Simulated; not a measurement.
The tellurium ion Te2+, configuration [Kr] 4d10 5s2 5p2.

Calculated with a radial shooting solver on a logarithmic mesh with Libxc functionals: Dirac Kohn-Sham, PBE, spin-unpolarised, spherical densities, finite nucleus; open shells are shared between the two j in proportion to 2j + 1; Fermi nuclear charge, rms radius 4.7423 fm.

Energy parts (Ry):
part                        energy
total                 -13591.15177
kinetic                14372.71887
electron-nucleus      -32945.08573
Hartree                 5332.18608
exchange-correlation    -350.97099

Orbitals (lengths in bohr, moments of r in powers of bohr; <r^-3> diverges for s and p1/2; r(90%) holds 90 % of the orbital's charge):
[
 {"orbital": "1s1/2", "occ.": "2", "eigenvalue (Ry)": "-2324.338", "<r^2>": "0.001048", "<r^-3>": "-", "r(90%)": "0.0500"},
 {"orbital": "2s1/2", "occ.": "2", "eigenvalue (Ry)": "-357.5439", "<r^2>": "0.01688", "<r^-3>": "-", "r(90%)": "0.185"},
 {"orbital": "2p1/2", "occ.": "2", "eigenvalue (Ry)": "-335.0906", "<r^2>": "0.01250", "<r^-3>": "-", "r(90%)": "0.165"},
 {"orbital": "2p3/2", "occ.": "4", "eigenvalue (Ry)": "-314.9159", "<r^2>": "0.01379", "<r^-3>": "4906", "r(90%)": "0.173"},
 {"orbital": "3s1/2", "occ.": "2", "eigenvalue (Ry)": "-72.30543", "<r^2>": "0.1185", "<r^-3>": "-", "r(90%)": "0.473"},
 {"orbital": "3p1/2", "occ.": "2", "eigenvalue (Ry)": "-63.07179", "<r^2>": "0.1133", "<r^-3>": "-", "r(90%)": "0.470"},
 {"orbital": "3p3/2", "occ.": "4", "eigenvalue (Ry)": "-59.31148", "<r^2>": "0.1215", "<r^-3>": "933.7", "r(90%)": "0.486"},
 {"orbital": "3d3/2", "occ.": "4", "eigenvalue (Ry)": "-43.02307", "<r^2>": "0.1029", "<r^-3>": "148.5", "r(90%)": "0.464"},
 {"orbital": "3d5/2", "occ.": "6", "eigenvalue (Ry)": "-42.23678", "<r^2>": "0.1053", "<r^-3>": "137.8", "r(90%)": "0.469"},
 {"orbital": "4s1/2", "occ.": "2", "eigenvalue (Ry)": "-13.49858", "<r^2>": "0.6608", "<r^-3>": "-", "r(90%)": "1.10"},
 {"orbital": "4p1/2", "occ.": "2", "eigenvalue (Ry)": "-10.32466", "<r^2>": "0.7324", "<r^-3>": "-", "r(90%)": "1.17"},
 {"orbital": "4p3/2", "occ.": "4", "eigenvalue (Ry)": "-9.61043", "<r^2>": "0.7853", "<r^-3>": "177.5", "r(90%)": "1.22"},
 {"orbital": "4d3/2", "occ.": "4", "eigenvalue (Ry)": "-4.54450", "<r^2>": "1.084", "<r^-3>": "20.95", "r(90%)": "1.47"},
 {"orbital": "4d5/2", "occ.": "6", "eigenvalue (Ry)": "-4.43616", "<r^2>": "1.111", "<r^-3>": "19.24", "r(90%)": "1.49"},
 {"orbital": "5s1/2", "occ.": "2", "eigenvalue (Ry)": "-2.40316", "<r^2>": "4.390", "<r^-3>": "-", "r(90%)": "2.86"},
 {"orbital": "5p1/2", "occ.": "0.666667", "eigenvalue (Ry)": "-1.69337", "<r^2>": "5.916", "<r^-3>": "-", "r(90%)": "3.35"},
 {"orbital": "5p3/2", "occ.": "1.33333", "eigenvalue (Ry)": "-1.61465", "<r^2>": "6.338", "<r^-3>": "19.56", "r(90%)": "3.46"},
 {"orbital": "6s1/2", "occ.": "0", "eigenvalue (Ry)": "-0.76665", "<r^2>": "22.91", "<r^-3>": "-", "r(90%)": "6.41"},
 {"orbital": "5d3/2", "occ.": "0", "eigenvalue (Ry)": "-0.76049", "<r^2>": "14.14", "<r^-3>": "1.315", "r(90%)": "5.24"},
 {"orbital": "5d5/2", "occ.": "0", "eigenvalue (Ry)": "-0.75374", "<r^2>": "14.38", "<r^-3>": "1.222", "r(90%)": "5.28"}
]

The highest occupied level is 5p3/2 at -21.968 eV. Summed over all electrons, <r^2> = 40.22 bohr^2, which gives a Langevin (diamagnetic) susceptibility term of -31.9 x 10^-6 cm^3/mol. For comparison, the ionisation energy in NIST's Atomic Spectra Database is 27.84 eV (measured). In exact Kohn-Sham theory the highest level is minus the ionisation energy, but local and semilocal functionals leave it too shallow, through self-interaction and a potential that decays too fast; potentials with the right tail come closer. The electron density at the nucleus is 2.28e+05 e/bohr^3. The density falls to 0.001 e/bohr^3 at r = 3.93 bohr.

Beside tabulated values, note that spin-unpolarised runs miss the spin-polarisation part of the exchange energy of open shells.

The calculation behind this took 0.29 s of wall time on one thread (processor not recorded).
